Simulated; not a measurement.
**Β-hydrogen elimination**

Start structure (C2H7GaO, closed shell), relaxed at PBE0-D4/def2-TZVP:

| atom | x (Å) | y (Å) | z (Å) |
| --- | --- | --- | --- |
| Ga1 | 0.7789 | 1.9188 | 0.8621 |
| O2 | 0.8878 | 0.1807 | 0.4835 |
| C3 | 0.2447 | -0.4192 | -0.6145 |
| C4 | -0.8465 | -1.3600 | -0.1535 |
| H5 | -0.1792 | 0.3341 | -1.2962 |
| H6 | 1.5530 | 2.3384 | 2.1439 |
| H7 | -0.0639 | 2.7825 | -0.1343 |
| H8 | 0.9959 | -0.9779 | -1.1873 |
| H9 | -0.4382 | -2.1094 | 0.5276 |
| H10 | -1.6330 | -0.8135 | 0.3739 |
| H11 | -1.2995 | -1.8745 | -1.0054 |

The step: C₂H₇GaO ([CH3][CH2][O][GaH2]) → C₂H₄O (CC=O) + GaH₃ (still joined by a long Ga–O bond); bonds formed: Ga1–H5; bonds broken: C3–H5; bonds weakened to dative contacts: Ga1–O2. Basis: def2-TZVPP and def2-QZVPP; cores frozen in the correlated methods. Filled d shells of the heavier atoms are correlated. The def2 sets are not built for correlating such inner shells, so the correlated values are less sure here. Extrapolation: Hartree–Fock as exp(−7.88 √X), correlation as X^−2.97. Energies below are by CCSD(T) at an estimated basis limit (MP2 extrapolated from triple and quadruple zeta, plus CCSD(T) − MP2 in triple zeta).

Q: What are the electronic barrier and the energy of the step, from the start structure to the end structure? (To be estimated.)

A: The calculation gives: Barrier 141.3 kJ/mol; step energy 86.9 kJ/mol (uphill); reverse barrier, their difference, 54.4 kJ/mol. Barrier and step energy count from the start structure, the reverse barrier from the end structure.

The saddle point: One imaginary mode of 439i cm⁻¹.
```
  pair  start (Å)  saddle (Å)  end (Å)
Ga1–H5       2.84        1.66     1.59
Ga1–O2       1.78        2.06     2.14
 C3–H5       1.10        1.86     2.92
```

Zero-point energy (harmonic, PBE0-D4): ZPE is 219.4 kJ/mol at the start and 204.0 kJ/mol at the saddle, so the barrier goes from 141.3 to 125.9 kJ/mol.

T1 diagnostic: at most 0.017.

Such eliminations are a main way in which metal alkyl precursors decompose in metal-organic vapour deposition.

Labels in which every atom is bracketed show which atoms are joined, not bond orders.

For scale, one of the runs: CCSD(T)/def2-TZVPP, 239 basis functions, launched by `dft run in.yaml --threads 4 --pin off --events-out ev --progress --plain --max-ram 9574MiB`. Hardware: 4 CPU threads of an Arm Neoverse V1, shared host. Wall time 2.6 min; peak host memory 4.7 GiB.
